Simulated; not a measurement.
Db III, 103 electrons, occupied as [Rn] 5f14 6d2 7p1 (not the ground configuration).

All-electron calculation, Dirac Kohn-Sham, LDA (Slater exchange, Perdew-Wang correlation), spin-unpolarised, spherical densities, point nucleus; open shells fill j = l - 1/2 first. Program: a radial shooting solver on a logarithmic mesh with Libxc functionals.

Energy parts (eV):
| part | energy |
|---|---|
| total | -1082266.83 |
| kinetic | 1465394.59 |
| electron-nucleus | -2923557.84 |
| Hartree | 392179.98 |
| exchange-correlation | -16283.56 |

Orbitals (lengths in bohr, moments of r in powers of bohr):
| orbital | occ. | eigenvalue (eV) | <r^2> | <r^4> | small-component weight |
|---|---|---|---|---|---|
| 1s1/2 | 2 | -161716.0 | 0.0001744 | 9.221e-08 | 1.76e-01 |
| 2s1/2 | 2 | -31878.04 | 0.002512 | 0.00001160 | 4.27e-02 |
| 2p1/2 | 2 | -30839.46 | 0.001672 | 6.337e-06 | 4.29e-02 |
| 2p3/2 | 4 | -23254.08 | 0.002826 | 0.00001577 | 3.38e-02 |
| 3s1/2 | 2 | -8385.063 | 0.01645 | 0.0004147 | 1.49e-02 |
| 3p1/2 | 2 | -7918.984 | 0.01457 | 0.0003432 | 1.49e-02 |
| 3p3/2 | 4 | -6111.507 | 0.02057 | 0.0006633 | 1.22e-02 |
| 3d3/2 | 4 | -5424.844 | 0.01517 | 0.0004051 | 1.21e-02 |
| 3d5/2 | 6 | -5093.142 | 0.01672 | 0.0004825 | 1.15e-02 |
| 4s1/2 | 2 | -2310.944 | 0.07452 | 0.007947 | 5.68e-03 |
| 4p1/2 | 2 | -2094.528 | 0.07317 | 0.007841 | 5.57e-03 |
| 4p3/2 | 4 | -1592.962 | 0.09819 | 0.01396 | 4.53e-03 |
| 4d3/2 | 4 | -1266.107 | 0.09443 | 0.01359 | 4.31e-03 |
| 4d5/2 | 6 | -1180.274 | 0.1018 | 0.01572 | 4.09e-03 |
| 4f5/2 | 6 | -749.3748 | 0.08967 | 0.01375 | 3.74e-03 |
| 4f7/2 | 8 | -724.8560 | 0.09298 | 0.01472 | 3.65e-03 |
| 5s1/2 | 2 | -568.3189 | 0.2966 | 0.1226 | 2.06e-03 |
| 5p1/2 | 2 | -476.6738 | 0.3132 | 0.1390 | 1.95e-03 |
| 5p3/2 | 4 | -340.2551 | 0.4207 | 0.2512 | 1.53e-03 |
| 5d3/2 | 4 | -209.9881 | 0.4944 | 0.3641 | 1.30e-03 |
| 5d5/2 | 6 | -190.2043 | 0.5365 | 0.4299 | 1.21e-03 |
| 5f5/2 | 6 | -43.1552 | 0.9391 | 1.675 | 7.48e-04 |
| 5f7/2 | 8 | -39.8100 | 0.9983 | 1.920 | 7.11e-04 |
| 6s1/2 | 2 | -102.1870 | 1.375 | 2.701 | 5.27e-04 |
| 6p1/2 | 2 | -73.2492 | 1.662 | 4.068 | 4.35e-04 |
| 6p3/2 | 4 | -50.2223 | 2.452 | 8.970 | 2.93e-04 |
| 6d3/2 | 2 | -20.4602 | 4.995 | 41.50 | 1.39e-04 |
| 6d5/2 | 0 | -18.9391 | 5.611 | 52.21 | 1.23e-04 |
| 7p1/2 | 1 | -15.6160 | 11.61 | 196.1 | 6.18e-05 |
| 7p3/2 | 0 | -12.7483 | 15.97 | 364.9 | 4.72e-05 |

The highest occupied level is 7p1/2 at -15.616 eV. The configuration is held as typed, so some empty levels lie below it. Summed over all electrons, <r^2> = 62.49 bohr^2, which gives a Langevin (diamagnetic) susceptibility term of -49.5 x 10^-6 cm^3/mol. The density falls to 0.001 e/bohr^3 at r = 4.31 bohr.

Cost: the calculation behind this took 0.16 s of wall time on one thread (processor not recorded).
